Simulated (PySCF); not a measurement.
# Nuclear repulsion and electron count by hand

System: H₂O, charge +1, doublet, at a GFN2-xTB geometry (a state made from the parent by changing its charge; the spin is typed, not shown lowest). Level: PySCF with R2SCAN/aug-cc-pVDZ. Sums are taken with unrounded values, so a last digit can differ.

Coordinates (Å):

```
atom         x         y         z
----  --------  --------  --------
O1     0.00838   0.00164   0.09926
H2    -0.05321   0.86638  -0.40979
H3    -0.01384  -0.87951  -0.38426
```

Task: Work out the nuclear repulsion energy and the numbers of alpha and beta electrons.

Result: In atomic units each pair adds Z_i Z_j / r_ij, with r in bohr (1 bohr = 0.529177 Å).
| pair | r (Å) | r (bohr) | Z_i Z_j | term (Eh) |
|---|---|---|---|---|
| O1-H2 | 1.0053 | 1.8998 | 8 | 4.2109 |
| O1-H3 | 1.0053 | 1.8998 | 8 | 4.2109 |
| H2-H3 | 1.7465 | 3.3004 | 1 | 0.3030 |
The sum is 8.7249 Eh; PySCF gives 8.7249 Eh. The atomic numbers add up to 10, so at charge +1 there are 9 electrons; multiplicity 2 means 1 unpaired, so 5 alpha and 4 beta.
